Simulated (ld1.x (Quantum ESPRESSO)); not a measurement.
## PBEsol ultrasoft dataset for Bk (Z = 97), fully relativistic all-electron reference.

| Quantity | Value |
| --- | --- |
| Element | Bk (Z = 97) |
| Generator | ld1.x (Quantum ESPRESSO) 7.5 |
| Type | ultrasoft |
| Functional | PBEsol |
| Relativity | fully relativistic |
| Frozen core | [Xe] 4f14 5d10 |
| Valence charge | 19 |
| Reference configuration | 5f9 6s2 6p6 6d0 7s1 7p1 |
| Partial waves | 6s (bound): rcut 2.20, rcutus 2.40 bohr; 7s (bound): rcut 2.20, rcutus 2.40 bohr; 6p (bound): rcut 2.60, rcutus 3.00 bohr; 7p (bound): rcut 2.60, rcutus 3.00 bohr; 6d (bound, empty): rcut 3.90, rcutus 4.10 bohr; 6d channel at 1.1 Ry: rcut 3.90, rcutus 4.10 bohr; 5f (bound): rcut 1.35, rcutus 1.45 bohr; 5f channel at 0.45 Ry: rcut 1.35, rcutus 1.45 bohr |
| Local potential | all-electron potential smoothed inside 2.50 bohr (lloc = -1) |
| Core correction | a·sin(br)/r model core inside 1.30 bohr |
| Augmentation charge | PSQ, inside the norm-conserving radii |

Open shells are filled in proportion to 2j + 1 (rel_dist='average').

All-electron outer shells of the reference configuration (PBEsol, scalar-relativistic, ld1.x):

| shell | level (eV) | outermost node (bohr) | outermost maximum (bohr) |
| --- | --- | --- | --- |
| 5p | -253.98 | 0.37 | 0.64 |
| 5d | -123.06 | 0.39 | 0.71 |
| 6s | -56.33 | 0.70 | 1.21 |
| 6p | -25.56 | 0.80 | 1.47 |
| 5f | -5.35 | 0.39 | 0.89 |
| 7s | -5.02 | 1.59 | 3.24 |
| 6d | -2.15 | 0.96 | 2.31 |
| 7p | -1.66 | 2.07 | 4.95 |

Does the generator finish with these settings?

Yes, a potential is produced and its reference levels are reproduced.

Is the overlap operator S = 1 + Σ q|β⟩⟨β| positive definite (Bessel basis up to 400 Ry)?

No: its lowest eigenvalue is -0.381, in the p3/2 channel, so the generalised eigenproblem breaks down once the basis is large enough.

Test run stopped at test 1 of 7 (negative rho).

A Bessel basis up to 400 Ry misses an occupied level by 0.03 Ry, so cutoffs and ghosts were not judged. Its overlap operator is not positive definite in a basis up to 400 Ry (lowest eigenvalue p3/2 -0.38), so the file is unfit for use: the generalised eigenproblem breaks down once the basis is large enough, and its test numbers describe a broken file.

The calculation behind this needed 4.7 s of wall time on one thread (processor not recorded).
